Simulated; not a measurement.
Reactions of `CCCCCCCO`.

Isolated molecules relaxed with PBE0-D4/def2-TZVP; ΔE leaves out vibrations. CCSD(T)/CBS is the MP2 limit (def2-TZVPP, def2-QZVPP) plus CCSD(T) − MP2 in def2-TZVPP, frozen cores. This one scheme is used for every species. DFT in def2-TZVPP. Each species was taken in one conformer, which may not be the lowest.

```json
{"reaction": "`CCCCCCCO` + H₂S → `CCCCCCCS` + H₂O", "PBE0-D4 (kcal/mol)": "-8.7", "ωB97M-V (kcal/mol)": "-7.8", "HF/CBS(def2) (kcal/mol)": "-4.5", "CCSD(T)/CBS(def2) (kcal/mol)": "-9.6"}
{"reaction": "`CCCCCCCO` + H₂O → `OCCCO` + `CCCC`", "PBE0-D4 (kcal/mol)": "9.5", "ωB97M-V (kcal/mol)": "9.4", "HF/CBS(def2) (kcal/mol)": "5.1", "CCSD(T)/CBS(def2) (kcal/mol)": "11.5"}
{"reaction": "`CCCCCCCO` + H₂S → `CCCCCS` + `CCO`", "PBE0-D4 (kcal/mol)": "0.5", "ωB97M-V (kcal/mol)": "1.3", "HF/CBS(def2) (kcal/mol)": "1.2", "CCSD(T)/CBS(def2) (kcal/mol)": "1.5"}
{"reaction": "`CCCCCCCO` + `C[SiH](F)F` → `C[Si](F)(F)CO` + `CCCCCC`", "PBE0-D4 (kcal/mol)": "-5.5", "ωB97M-V (kcal/mol)": "-5.5", "HF/CBS(def2) (kcal/mol)": "-1.9", "CCSD(T)/CBS(def2) (kcal/mol)": "-4.2"}
{"reaction": "`CCCCCCCO` + `CCCCCS` → `CCCCCSCCCCC` + `CCO`", "PBE0-D4 (kcal/mol)": "-0.9", "ωB97M-V (kcal/mol)": "-0.6", "HF/CBS(def2) (kcal/mol)": "3.1", "CCSD(T)/CBS(def2) (kcal/mol)": "-0.4"}
{"reaction": "`CCCCCCCO` + `CC` → `CCCCCCCCO` + CH₄", "PBE0-D4 (kcal/mol)": "-1.9", "ωB97M-V (kcal/mol)": "-2.1", "HF/CBS(def2) (kcal/mol)": "-0.5", "CCSD(T)/CBS(def2) (kcal/mol)": "-2.2"}
{"reaction": "`CCCCCCCO` + `Sc1ccccc1` → `CCSc1ccccc1` + `CCCCCO`", "PBE0-D4 (kcal/mol)": "-1.3", "ωB97M-V (kcal/mol)": "-0.6", "HF/CBS(def2) (kcal/mol)": "1.3", "CCSD(T)/CBS(def2) (kcal/mol)": "-0.7"}
```

Largest T1 diagnostic: 0.011, for `C[Si](F)(F)CO`.

Wall times of runs on species here (3 to 33 atoms): PBE0-D4/def2-TZVPP single point (18 runs), 0.2 to 12 s each on 2 to 11 threads, plus one NVIDIA H100 GPU for 9 of the runs; PBE0-D4/def2-TZVP vibrational analysis (10 runs), 0.8 s to 3.1 min each on 2 to 4 threads, plus one NVIDIA H100 GPU for one of the runs. They ran on various AMD EPYC and Arm Neoverse processors (where recorded). Some hosts and some GPUs were shared, so the times are rough. The program was a development build.
